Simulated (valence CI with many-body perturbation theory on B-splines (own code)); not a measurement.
Sensitivity of CI+MBPT for Hs³⁷⁺

Computed by relativistic CI+MBPT: three valence electrons over a frozen Dirac-Fock core [Xe] 4f14, radial functions for each j: 6 s, 6 p, 5 d, 5 f, 1 g, with the one-electron correlation potential Σ1, the two-electron term Σ2, the three-electron term Σ3, Breit, model QED; selected CI, second order for the rest, scaled by the run's own slope (own B-spline code, finite nucleus).

The last digits are not significant, and no measured levels were compared; by estimate large intervals hold to a few tenths of a per cent, small ones and those within an open d or f shell to about a per cent. Only levels of the ground parity were solved; by the run's estimate the other parity begins above the list, which can be wrong where configurations are misplaced.

The reference run has the lowest level (5d3/2^3) J=3/2 and an ionisation energy of 1295.72 eV. Its largest variational space holds 2234 state functions.

Levels are named by their leading jj configuration (3d3/2^4 stands for four electrons in 3d with j = 3/2), which in mixed levels can hold well under half, so a name can repeat and another be missing. Letters in brackets count levels of one name in rising energy.

Changed runs:
A. size limit of the variational space 10000 → 6000
B. box radius (bohr) 4.9592 → 2.72; scale of Σ1 1 → 0; scale of Σ2 1 → 0; three-electron term on → off
C. shift of the energy in Σ1 (hartree) 0 → 8.889
D. closed core [Xe] 4f14 → [Xe] 4f14 5d1 (bad on purpose)

Excitation energies of the reference run in cm⁻¹, and shifts in cm⁻¹:

| Level | Reference | A | B | C |
| --- | --- | --- | --- | --- |
| (5d3/2^2 5d5/2) J=5/2 [a] | 238643 | 0 | -2657 | +1489 |
| (5d3/2^2 5d5/2) J=3/2 | 251535 | 0 | -2395 | +1480 |
| (5d3/2^2 5d5/2) J=1/2 | 265269 | 0 | -2159 | +1487 |
| (5d3/2^2 5d5/2) J=9/2 | 265360 | 0 | -546 | +1486 |
| (5d3/2^2 5d5/2) J=7/2 | 265529 | 0 | -1078 | +1500 |
| (5d3/2^2 5d5/2) J=5/2 [b] | 322829 | 0 | -335 | +1522 |
| (5d3/2 5d5/2^2) J=7/2 [a] | 499390 | 0 | -5236 | +2972 |
| (5d3/2 5d5/2^2) J=9/2 | 512891 | 0 | -4278 | +2986 |
| (5d3/2 5d5/2^2) J=3/2 [a] | 522048 | 0 | -5631 | +2980 |
| (5d3/2 5d5/2^2) J=1/2 | 529378 | 0 | -5524 | +2985 |
| (5d3/2 5d5/2^2) J=5/2 [a] | 530349 | 0 | -3739 | +2967 |
| (5d3/2 5d5/2^2) J=11/2 | 536375 | 0 | -2433 | +2983 |
| Ionisation energy (eV) | 1295.72 | 0 | -3.94 | +0.52 |

No effect on these energies: A.

Run D: It gave no result: the perturbation theory needs a core of closed shells. The program said: "the core must hold closed shells only".

Timing: 4 of the runs behind this needed 32 to 35 s of wall time each, on one thread of Intel Xeon 6975P-C (Granite Rapids). The hosts were shared with other jobs.
